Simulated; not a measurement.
# Reading a saddle point

A first-order saddle point of Si2NH8Cl, closed shell, PBE0-D4/def2-TZVP, with one imaginary mode of 638i cm⁻¹:

Si1  (-1.256, -0.281, 0.403)
N2  (0.270, -0.792, 1.326)
H3  (-2.263, -0.836, 1.353)
H4  (-1.479, 1.174, 0.378)
Cl5  (-1.591, -1.415, -1.263)
H6  (0.884, -0.174, 0.600)
Si7  (1.007, 0.909, -1.214)
H8  (0.486, -1.778, 1.200)
H9  (0.295, -0.563, 2.319)
H10  (-0.062, 1.465, -2.111)
H11  (1.908, 0.161, -2.155)
H12  (1.802, 2.131, -0.837)
(Å)

Computed with an electronic-structure code (basis: def2-TZVPP and def2-QZVPP); correlated methods freeze the cores. Extrapolation: Hartree–Fock as exp(−7.88 √X), correlation as X^−2.97.

Which contacts change along the imaginary mode, and what lies on either side? (Judge from chemistry; the calculation decides.)

The calculation gives: The step is SiNH₄Cl ([NH2][SiH2][Cl]) + SiH₄ → Si₂H₅Cl ([SiH3][SiH2][Cl]) + NH₃, with the molecules in contact on both sides. Shortening one way: Si1–Si7, N2–H6; lengthening the same way: Si1–N2, H6–Si7.
| pair | one side (Å) | saddle (Å) | other side (Å) |
| --- | --- | --- | --- |
| Si1–Si7 | 4.19 | 3.03 | 2.33 |
| N2–H6 | 3.19 | 1.13 | 1.01 |
| Si1–N2 | 1.70 | 1.86 | 2.64 |
| H6–Si7 | 1.49 | 2.12 | 3.26 |

Which side is lower, and how far does the saddle lie above each? (Judge from chemistry; the value comes from the calculation.)

By the calculation: The side with Si1–N2, H6–Si7 short is lower by 11.28 kcal/mol; the saddle lies 59.42 kcal/mol above it and 48.14 kcal/mol above the other (CCSD(T) at an estimated basis limit (MP2 extrapolated from triple and quadruple zeta, plus CCSD(T) − MP2 in triple zeta); electronic energies).

No T1 diagnostic of these runs exceeds 0.012.

Labels in which every atom is bracketed show which atoms are joined, not bond orders.

For scale, one of the runs: CCSD(T)/def2-TZVPP, 269 basis functions, launched by `dft run in.yaml --threads 4 --pin off --events-out ev --progress --plain --max-ram 9574MiB`. The run took 2.9 min on 4 CPU threads of an Arm Neoverse V1 (shared host), with 6.3 GiB of host memory at its peak.
